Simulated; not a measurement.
Results of a calculation; reference values are marked as such.
All-electron atom: Es IV in [Rn] 5f10.

Code: a radial shooting solver on a logarithmic mesh with Libxc functionals. Model: scalar-relativistic Kohn-Sham, SCAN, spin-polarised, spherical densities, finite nucleus; open shells are filled with parallel spins first (spin-orbit coupling, left out, can overturn this in heavy ions); meta-GGA in the generalised Kohn-Sham scheme; Fermi nuclear charge, rms radius 5.85 fm (estimated from 0.836 A^(1/3) + 0.57 fm).

Energy parts (hartree):
total: -33797.9414
kinetic: 41075.3816
electron-nucleus: -86676.8059
Hartree: 12344.1424
exchange-correlation: -540.6596

Orbitals (lengths in bohr, moments of r in powers of bohr):
| orbital | occ. | eigenvalue (hartree) | <r^2> |
|---|---|---|---|
| 1s down | 1 | -5114.057 | 0.0002113 |
| 1s up | 1 | -5114.057 | 0.0002113 |
| 2s up | 1 | -986.5238 | 0.003123 |
| 2s down | 1 | -986.5223 | 0.003123 |
| 2p up | 3 | -796.7209 | 0.002916 |
| 2p down | 3 | -796.7195 | 0.002916 |
| 3s up | 1 | -256.2733 | 0.02002 |
| 3s down | 1 | -256.2552 | 0.02002 |
| 3p up | 3 | -204.3016 | 0.02218 |
| 3p down | 3 | -204.2805 | 0.02217 |
| 3d up | 5 | -164.0654 | 0.01863 |
| 3d down | 5 | -164.0461 | 0.01862 |
| 4s up | 1 | -69.13783 | 0.09095 |
| 4s down | 1 | -69.12285 | 0.09096 |
| 4p up | 3 | -52.16465 | 0.1083 |
| 4p down | 3 | -52.15175 | 0.1083 |
| 4d up | 5 | -36.76629 | 0.1174 |
| 4d down | 5 | -36.75036 | 0.1174 |
| 4f up | 7 | -21.14817 | 0.1118 |
| 4f down | 7 | -21.12240 | 0.1117 |
| 5s up | 1 | -16.71630 | 0.3744 |
| 5s down | 1 | -16.63843 | 0.3734 |
| 5p up | 3 | -11.31946 | 0.4798 |
| 5p down | 3 | -11.22208 | 0.4795 |
| 5d up | 5 | -6.06369 | 0.6460 |
| 5d down | 5 | -5.95882 | 0.6485 |
| 6s up | 1 | -3.20984 | 1.797 |
| 6s down | 1 | -3.17274 | 1.806 |
| 6p up | 3 | -1.95122 | 2.776 |
| 6p down | 3 | -1.91135 | 2.802 |
| 5f up | 7 | -1.28682 | 1.413 |
| 5f down | 3 | -1.19262 | 1.468 |

The highest occupied level is 5f down at -32.453 eV. The density falls to 0.001 e/bohr^3 at r = 3.33 bohr. The electron density at the nucleus is 1.255e+07 e/bohr^3 (large components only). For comparison, the ionisation energy in NIST's Atomic Spectra Database is 38.8 eV (semi-empirical). In exact Kohn-Sham theory the highest level is minus the ionisation energy, but local and semilocal functionals leave it too shallow, through self-interaction and a potential that decays too fast; potentials with the right tail come closer. Summed over all electrons, <r^2> = 48.68 bohr^2, which gives a Langevin (diamagnetic) susceptibility term of -38.6 x 10^-6 cm^3/mol. The spin density at the nucleus is -56.19 e/bohr^3 (1s 0.05, 2s -4.66, 3s -21.14, 4s 21.19, 5s -78.68, 6s 27.06). Spin moment in Bohr magnetons: 4.

Timing: the calculation behind this took 0.29 s (wall time) on one thread (processor not recorded).
